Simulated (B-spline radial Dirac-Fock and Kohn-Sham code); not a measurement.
# Dipole and non-dipole photoemission parameters of Pa⁴⁺ 4d5/2

System: protactinium as Pa⁴⁺, [Rn] 5f1; threshold 743.8 eV (orbital energy of the model). Model: Dirac-Hartree-Slater photoionisation with a Latter tail; cross sections with all multipoles, angular parameters from the dipole term and its interference with E2. Program: an atomic code on a B-spline grid.

Input of the calculation (task.json; shells as n, l, electrons):

```json
{"items": [{
  "Z": 91,
  "q": 4,
  "cfg": [[1, 0, 2], [2, 0, 2], [2, 1, 6], [3, 0, 2], [3, 1, 6], [3, 2, 10], [4, 0, 2], [4, 1, 6], [4, 2, 10], [4, 3, 14], [5, 0, 2], [5, 1, 6], [5, 2, 10], [5, 3, 1], [6, 0, 2], [6, 1, 6]],
  "A": 231,
  "rrms": 5.6995,
  "do": "xps",
  "hv": [60, 93.0, 94.4, 109.0, 110.0, 144.0, 150, 198.0, 302.0, 400, 432.0, 454.0, 758.0, 908.0, 997.0, 1000, 1220.0, 1230.0, 1570.0, 1620.0, 1780.0, 2000, 2010.0, 2530.0, 2984.4, 2990.0, 4000, 4650.0, 6000, 7350.0]
}]}
```

Command: `python xray2_run.py task.json out`

For linearly polarised light dσ/dΩ = σ/(4π) [1 + β P₂(cos θ) + (δ + γ cos²θ) sin θ cos φ], with θ from the polarisation vector and φ the angle between the beam and the projection of the electron momentum on the plane normal to the polarisation.

```csv
hν (eV),σ (kb),β,γ,δ
758,380,-0.041,0.003,-0.060
908,360,-0.018,-0.049,0.181
997,?,?,?,?
1000,342,0.254,0.105,0.158
1220,290,0.679,0.226,0.076
1230,287,0.692,0.225,0.074
1570,211,1.006,0.112,0.022
1620,201,1.036,0.092,0.019
1780,174,1.113,0.037,0.012
2000,143,1.190,-0.018,0.008
2010,142,1.193,-0.020,0.008
2530,91.9,1.293,-0.061,0.012
2984.4,65.3,1.335,-0.034,0.019
2990,65.0,1.335,-0.033,0.019
4000,33.7,1.363,0.124,0.036
4650,23.3,1.360,0.254,0.047
6000,12.0,1.332,0.528,0.069
7350,6.88,1.292,0.784,0.092
```

Task: Give the values at 997 eV.

Result: σ = 343 kb, β = 0.246, γ = 0.101, δ = 0.159.
